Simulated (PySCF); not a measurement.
Job file and geometry (Å, from GFN2-xTB) of an NMR shielding run on SMILES CC(=S)C[C+]1CCCC1, [C$_{8}$H$_{13}$S]+, GIAO PBE0/pcSseg-1 NMR shielding, non-relativistic, gas phase (PySCF); density fitting, a coarse starting grid and PySCF grid level 2 are the driver's defaults:

```
{"job": {"kind": "nmr", "xc": "PBE0", "basis": "pcSseg-1"}, "charge": 1, "multiplicity": 1}
C      3.301534    -0.456805     0.068762
C      2.009266     0.088755    -0.390706
S      1.661006     0.291928    -1.955886
C      1.067843     0.484955     0.771886
C     -0.344174     0.334559     0.443260
C     -1.211348    -0.758809     0.903167
C     -2.290278    -0.873159    -0.185292
C     -2.375896     0.541939    -0.767549
C     -0.951616     1.065250    -0.619421
H      3.729094     0.160986     0.859314
H      4.011267    -0.541020    -0.750134
H      3.150896    -1.451673     0.495243
H      1.346026    -0.094867     1.653164
H      1.318470     1.537362     0.952080
H     -1.670768    -0.436996     1.847634
H     -0.683054    -1.688157     1.118469
H     -1.959260    -1.575806    -0.950828
H     -3.241391    -1.220753     0.206879
H     -2.723966     0.549081    -1.796951
H     -3.052996     1.161968    -0.178157
H     -0.831936     2.148334    -0.628305
H     -0.269130     0.752312    -1.498264
```

Q: Write the output of this run.

A: 
```
coarse grid: 18376 points
cycle   1  E = -709.8607477125  dE =  1.524e+00  |g| = 4.933e-01  |ddm| = 4.269e+00
cycle   2  E = -709.6071896365  dE =  2.536e-01  |g| = 1.076e+00  |ddm| = 1.743e+00
cycle   3  E = -709.9143129155  dE = -3.071e-01  |g| = 2.257e-01  |ddm| = 1.343e+00
cycle   4  E = -709.9289811871  dE = -1.467e-02  |g| = 4.800e-02  |ddm| = 3.315e-01
cycle   5  E = -709.9296261403  dE = -6.450e-04  |g| = 1.203e-02  |ddm| = 6.974e-02
cycle   6  E = -709.9296539130  dE = -2.777e-05  |g| = 4.568e-03  |ddm| = 1.603e-02
cycle   7  E = -709.9296593354  dE = -5.422e-06  |g| = 1.658e-03  |ddm| = 6.297e-03
final grid: 171248 points
cycle   8  E = -709.9857503329  dE = -3.592e-05  |g| = 1.266e-02  |ddm| = 4.174e-02
cycle   9  E = -709.9856246805  dE =  1.257e-04  |g| = 2.445e-02  |ddm| = 3.735e-02
cycle  10  E = -709.9857879022  dE = -1.632e-04  |g| = 4.267e-03  |ddm| = 3.013e-02
cycle  11  E = -709.9857930019  dE = -5.100e-06  |g| = 4.647e-04  |ddm| = 4.979e-03
cycle  12  E = -709.9857930412  dE = -3.932e-08  |g| = 2.585e-04  |ddm| = 6.954e-04
cycle  13  E = -709.9857930577  dE = -1.646e-08  |g| = 6.406e-05  |ddm| = 3.347e-04
cycle  14  E = -709.9857930588  dE = -1.119e-09  |g| = 2.093e-05  |ddm| = 1.018e-04
cycle  15  E = -709.9857930589  dE = -1.164e-10  |g| = 3.435e-06  |ddm| = 2.480e-05
converged SCF energy = -709.9857930589

GIAO shielding tensors (ppm)
atom      isotropic    diamagn.    paramagn.     s11        s22        s33       span
  0 C      147.557     244.421     -96.865    117.031    147.602    178.037     61.006
  1 C      -44.896     264.066    -308.962   -266.958     -5.256    137.525    404.483
  2 S     -264.284    1058.012   -1322.296  -1146.965   -366.194    720.307   1867.272
  3 C      117.260     253.728    -136.467     81.260    115.946    154.575     73.316
  4 C      -88.618     266.388    -355.005   -244.767   -155.017    133.931    378.698
  5 C      129.155     249.915    -120.761    103.616    126.916    156.932     53.316
  6 C      157.069     250.911     -93.842    124.735    170.465    176.007     51.272
  7 C      155.094     250.075     -94.981    124.169    168.634    172.479     48.310
  8 C       99.428     254.760    -155.332     50.035    106.876    141.374     91.339
  9 H       28.394      25.860       2.533     24.401     27.366     33.414      9.013
 10 H       26.936      26.307       0.629     21.328     27.346     32.132     10.803
 11 H       28.537      27.029       1.508     24.461     27.172     33.979      9.518
 12 H       25.479      33.819      -8.339     21.350     26.450     28.639      7.289
 13 H       27.736      30.788      -3.052     22.664     25.311     35.232     12.568
 14 H       27.894      29.064      -1.170     22.518     27.088     34.077     11.558
 15 H       28.428      31.314      -2.886     23.642     28.606     33.036      9.394
 16 H       29.948      30.759      -0.810     25.977     27.623     36.246     10.269
 17 H       28.845      28.264       0.581     23.938     26.394     36.202     12.263
 18 H       28.565      28.712      -0.148     23.837     26.331     35.526     11.690
 19 H       28.836      29.391      -0.555     24.487     26.695     35.326     10.839
 20 H       27.600      30.669      -3.069     22.826     25.858     34.116     11.290
 21 H       24.521      27.399      -2.878     16.412     21.578     35.573     19.161
```

Q: Turn these shieldings into chemical shifts. References, each an isolated molecule treated in the same way: $^{13}$C (186.93 ppm), $^{1}$H (31.72 ppm) against TMS; $^{33}$S (503.73 ppm) vs CS2.

A: Averaging equivalent atoms: C 4: 275.5; C 1: 231.8; C 5/8: 72.6; C 3: 69.7; C 0: 39.4; C 6/7: 30.8; S 2: 768; H 12/13: 5.11; H 14/15/20/21: 4.61; H 9/10/11: 3.76; H 16/17/18/19: 2.67 ppm. 

Size and cost of the density-fitted run: 225 basis functions, 76 s wall time on 1 thread of an Arm Neoverse N1, shared host.
